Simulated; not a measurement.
def2 core potentials replace the inner electrons of Sn.

Species: C8H23N3Sn, SMILES `C[CH2][Sn]([N](C)C)([N](C)C)[N](C)C` (charge 0, multiplicity 1).

Question: Give a relaxed geometry from the program with PBE0-D3(BJ)/def2-SVP.

Answer: Several could match; the one computed here: the end point of this relaxation, one of several conformers (outside a Z-matrix the atoms follow the SMILES, hydrogens last).
Z-matrix (Å, degrees):
```
Sn
N 1 2.0300
C 2 1.4349 1 121.22
H 3 1.1024 2 111.15 1 -21.15
H 3 1.1092 4 106.86 2 121.71
H 3 1.1117 4 107.06 5 113.98
C 2 1.4365 3 114.63 4 178.15
H 7 1.1011 2 110.16 3 178.77
H 7 1.1092 8 107.60 2 -121.59
H 7 1.1120 8 107.73 9 -114.63
N 1 2.0369 2 111.43 3 -80.04
C 11 1.4347 1 122.10 2 161.86
H 12 1.1023 11 111.11 1 -23.49
H 12 1.1091 13 106.75 11 121.49
H 12 1.1129 13 107.08 14 113.80
C 11 1.4364 12 114.65 13 177.32
H 16 1.1014 11 110.63 12 -176.56
H 16 1.1088 17 106.98 11 -121.14
H 16 1.1123 17 107.40 18 -114.32
N 1 2.0420 2 101.26 3 166.46
C 20 1.4354 1 120.47 2 143.11
H 21 1.1015 20 110.45 1 -23.74
H 21 1.1089 22 107.14 20 121.20
H 21 1.1126 22 107.49 23 114.25
C 20 1.4360 21 114.75 22 179.35
H 25 1.1021 20 110.69 21 -176.89
H 25 1.1090 26 106.86 20 -121.10
H 25 1.1128 26 107.61 27 -114.06
C 1 2.1535 2 108.91 3 41.92
H 29 1.1013 1 107.33 2 178.92
H 29 1.1017 30 106.58 13 -70.42
C 29 1.5230 30 111.48 31 -122.14
H 32 1.1012 29 111.76 30 -178.85
H 32 1.1012 33 106.99 29 -122.63
H 32 1.1024 33 107.40 34 -114.82
```
